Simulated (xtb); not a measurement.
xtb input (GFN2-xTB):

```bash
xtb mol.xyz --gfn 2 --ohess tight --chrg 0 --uhf 1
```
mol.xyz:
```
4

Te     0.49414370     0.10797334     1.16677907
I      0.78702321     2.22811958    -0.42912704
N     -0.22280062    -1.26465646    -0.17288447
H     -1.09830474    -1.07079724    -0.56088225
```

Output:

```
           -------------------------------------------------
          |                Calculation Setup                |
           -------------------------------------------------

           -------------------------------------------------
          |                 G F N 2 - x T B                 |
           -------------------------------------------------

        Reference                      10.1021/acs.jctc.8b01176
      * Hamiltonian:
        H0-scaling (s, p, d)           1.850000    2.230000    2.230000
        zeta-weighting                 0.500000
      * Dispersion:
        s8                             2.700000
        a1                             0.520000
        a2                             5.000000
        s9                             5.000000
      * Repulsion:
        kExp                           1.500000    1.000000
        rExp                           1.000000
      * Coulomb:
        alpha                          2.000000
        third order                    shell-resolved
        anisotropic                    true
        a3                             3.000000
        a5                             4.000000
        cn-shift                       1.200000
        cn-exp                         4.000000
        max-rad                        5.000000

          ...................................................
          :                      SETUP                      :
          :.................................................:
          :  # basis functions                  25          :
          :  # atomic orbitals                  23          :
          :  # shells                            9          :
          :  # electrons                        19          :
          :  max. iterations                   250          :
          :  Hamiltonian                  GFN2-xTB          :
          :  restarted?                      false          :
          :  GBSA solvation                  false          :
          :  PC potential                    false          :
          :  electronic temp.          300.0000000     K    :
          :  accuracy                    1.0000000          :
          :  -> integral cutoff          0.2500000E+02      :
          :  -> integral neglect         0.1000000E-07      :
          :  -> SCF convergence          0.1000000E-05 Eh   :
          :  -> wf. convergence          0.1000000E-03 e    :
          :  Broyden damping             0.4000000          :
          :  net charge                          0          :
          :  unpaired electrons                  1          :
          ...................................................

 iter      E             dE          RMSdq      gap      omega  full diag
   1     -9.6972327 -0.969723E+01  0.198E+01    1.98       0.0  T
   2     -7.9751827  0.172205E+01  0.271E+01    1.69       1.0  T
   3    -10.3090632 -0.233388E+01  0.907E+00    2.92       1.0  T
   4     -9.7754470  0.533616E+00  0.128E+01    1.91       1.0  T
   5    -10.2932132 -0.517766E+00  0.510E+00    2.83       1.0  T
   6    -10.3141448 -0.209315E-01  0.448E+00    2.81       1.0  T
[...]
                xx          xy          yy          xz          yz          zz
 q only:        0.894      -0.410      -3.159       1.324       1.086       2.265
  q+dip:        6.444      -5.038     -16.593       4.917       8.201      10.149
   full:        6.211      -5.465     -16.820       4.439       6.486      10.609

           -------------------------------------------------
          |                Geometry Summary                 |
           -------------------------------------------------

      molecular mass/u    :      269.5222423
   center of mass at/Å    :        0.5505447       1.0080817       0.3645250
  moments of inertia/u·Å² :        0.4382116E+02   0.5205760E+03   0.5641351E+03
rotational constants/cm⁻¹ :        0.3846916E+00   0.3238265E-01   0.2988226E-01

 * 2 selected distances

     #   Z          #   Z                                           value/Å
     1  52 Te       2  53 I                                       2.7034251 (max)
     1  52 Te       3   7 N                                       1.8835549 (min)

 * 2 distinct bonds (by element types)

   Z      Z             #   av. dist./Å        max./Å        min./Å
   7 N   52 Te          1     1.8835549     1.8835549     1.8835549
  52 Te  53 I           1     2.7034251     2.7034251     2.7034251

           -------------------------------------------------
          |               Frequency Printout                |
           -------------------------------------------------
 projected vibrational frequencies (cm⁻¹)
eigval :       -0.00    -0.00    -0.00     0.00     0.00     0.00
eigval :      136.79   219.15   283.71   675.41   805.73  3379.98
 reduced masses (amu)
   1:118.67   2:124.84   3:125.39   4:121.18   5: 64.89   6: 61.32   7: 36.83   8: 93.68
   9: 32.23  10: 17.53  11: 10.10  12:  1.90
 IR intensities (km·mol⁻¹)
   1:  3.53   2:  0.57   3:  0.27   4:  0.16   5:  0.31   6:  3.15   7: 11.93   8: 48.15
   9: 94.73  10:222.26  11: 28.51  12:  2.93
 Raman intensities (Ä⁴*amu⁻¹)
   1:  0.00   2:  0.00   3:  0.00   4:  0.00   5:  0.00   6:  0.00   7:  0.00   8:  0.00
   9:  0.00  10:  0.00  11:  0.00  12:  0.00
 output can be read by thermo (or use thermo option).
 writing <g98.out> molden fake output.
 recommended (thermochemical) frequency scaling factor: 1.0
           -------------------------------------------------
          |             Thermodynamic Functions             |
           -------------------------------------------------

c1  symmetry found (for desy threshold:  0.10E+00) used in thermo

          ...................................................
          :                      SETUP                      :
          :.................................................:
Note: The following floating-point exceptions are signalling: IEEE_DENORMAL
normal termination of xtb
          :  # frequencies                           6      :
          :  # imaginary freq.                       0      :
          :  linear?                             false      :
          :  only rotor calc.                    false      :
          :  symmetry                               c1      :
          :  rotational number                       1      :
          :  scaling factor                  1.0000000      :
          :  rotor cutoff                   50.0000000 cm⁻¹ :
          :  imag. cutoff                  -20.0000000 cm⁻¹ :
          :.................................................:

    mode    ω/cm⁻¹     T·S(HO)/kcal·mol⁻¹    T·S(FR)/kcal·mol⁻¹   T·S(vib)
   ------------------------------------------------------------------------
       1    136.79    -0.84922 ( 98.25%)    -0.75831 (  1.75%)    -0.84762
       2    219.15    -0.58618 ( 99.73%)    -0.61872 (  0.27%)    -0.58627
       3    283.71    -0.45057 ( 99.90%)    -0.54225 (  0.10%)    -0.45065
   ------------------------------------------------------------------------

   temp. (K)  partition function   enthalpy   heat capacity  entropy
                                   cal/mol     cal/K/mol   cal/K/mol   J/K/mol
 298.15  VIB   4.51                 1153.732      6.932      6.860
         ROT  0.274E+06              888.752      2.981     27.863
         INT  0.124E+07             2042.484      9.913     34.724
         TR   0.428E+28             1481.254      4.968     42.654
         TOT                        3523.7382    14.8809    77.3778   323.7487

       T/K    H(0)-H(T)+PV         H(T)/Eh          T*S/Eh         G(T)/Eh
   ------------------------------------------------------------------------
    298.15    0.561543E-02    0.181471E-01    0.367647E-01   -0.186176E-01
   ------------------------------------------------------------------------

         :::::::::::::::::::::::::::::::::::::::::::::::::::::
         ::                  THERMODYNAMIC                  ::
         :::::::::::::::::::::::::::::::::::::::::::::::::::::
         :: total free energy         -10.330475887747 Eh   ::
         ::.................................................::
         :: total energy              -10.311858310405 Eh   ::
         :: zero point energy           0.012531673145 Eh   ::
         :: G(RRHO) w/o ZPVE           -0.031149250486 Eh   ::
         :: G(RRHO) contrib.           -0.018617577341 Eh   ::
         :::::::::::::::::::::::::::::::::::::::::::::::::::::

optimized geometry written to: xtbopt.xyz

           -------------------------------------------------
          | TOTAL ENERGY              -10.311858310405 Eh   |
          | TOTAL ENTHALPY            -10.293711202943 Eh   |
          | TOTAL FREE ENERGY         -10.330475887747 Eh   |
          | GRADIENT NORM               0.000223159251 Eh/α |
          | HOMO-LUMO GAP               2.049348994124 eV   |
           -------------------------------------------------

------------------------------------------------------------------------
------------------------------------------------------------------------
 total:
 SCF:
 ANC optimizer:
 analytical hessian:
```
